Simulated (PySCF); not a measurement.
Isomers of C3H4O. Gas-phase values, no solvent. One relaxed conformer stands for each flexible species; it need not be the lowest. Strings in code marks are SMILES.

Computed with PBE-D3(BJ)/def2-TZVP // B3LYP-D3(BJ)/def2-TZVP (PySCF). All candidates: neutral, multiplicity 1. 

- dipole moment: 2.00 D
- HOMO: -5.75 eV
- HOMO–LUMO gap: 5.91 eV

Question: Which member has these values?
A. `C#COC`
B. `C=C1CO1`
C. `CC#CO`
D. `CC1=CO1`

Answer: A, `C#COC`. The others give `CC#CO`: 1.50 D, -5.44 eV, 5.10 eV; `C=C1CO1`: 1.59 D, -5.78 eV, 5.47 eV; `CC1=CO1`: 2.53 D, -4.26 eV, 3.42 eV
